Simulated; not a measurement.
Basis-set extrapolation for C$_{2}$H$_{4}$ClFSi$_{2}$, SMILES `F[SiH2]C#C[SiH2]Cl` (PBE0-D4/def2-TZVP geometry, frozen core, the Gaussian-basis code of the program). Multiplicity 1, RHF reference.

|  | def2-TZVPP | def2-QZVPP |
| --- | --- | --- |
| HF | -1215.066484 | -1215.105446 |
| MP2 correlation | -0.967541 | -1.049405 |
| CCSD(T) correlation | -1.057782 | not run |

Energies in hartree. Use E(X) = E(∞) + A·exp(−7.88·√X) for Hartree–Fock and E(X) = E(∞) + B·X^(−2.97) for correlation, with X = 3 and 4, and add CCSD(T) minus MP2 of the smaller set to the MP2 limit.

Problem. What is the CCSD(T) energy at the basis-set limit?

Solution. HF limit: -1215.105446 + (-0.038962) × 0.13774 = -1215.11081. MP2 limit: -1.049405 + (-0.081864) × 0.74074 = -1.11004. Higher-order term: -1.057782 − (-0.967541) = -0.09024. Total: -1216.31109 hartree, 490.5 kJ/mol below CCSD(T)/def2-TZVPP.

Wall times of runs on this molecule (10 atoms): PBE0-D4/def2-TZVPP single point, 5.5 s; PBE0-D4/def2-TZVP vibrational analysis, 4 min. They ran on 4 threads of Intel Xeon Platinum 8259CL. The hosts were shared, so the times are rough. The program was a development build.
